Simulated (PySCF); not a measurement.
Input for PySCF:
```python
from pyscf import gto, scf, mp

mol = gto.Mole()
mol.atom = '''
    C    -0.573091    0.083992    0.112141
    F     0.703991   -0.111493   -0.094918
    H    -0.844972   -0.070800    1.167900
    H    -0.879225    1.081546   -0.338626
    H    -1.173176   -0.511259   -0.647857
'''
mol.basis = 'def2-tzvp'
mol.charge = 1
mol.spin = 1
mol.verbose = 4
mol.build()

mf = scf.UHF(mol)
mf.kernel()

pt = mp.MP2(mf, frozen=2)
pt.kernel()
print('E(MP2) = %.10f' % pt.e_tot)
```

Question: What does this run give for the nuclear repulsion energy, MP2 correlation energy, SCF-reference HOMO energy, number of basis functions, SCF-reference <S^2>?

Answer: 
nuclear repulsion energy: 38.3398 Eh
MP2 correlation energy: -0.4075 Eh
SCF-reference HOMO energy: -23.56 eV
number of basis functions: 80
SCF-reference <S^2>: 0.771

These values belong to the state on which the SCF converged, which isn't shown to be the lowest.
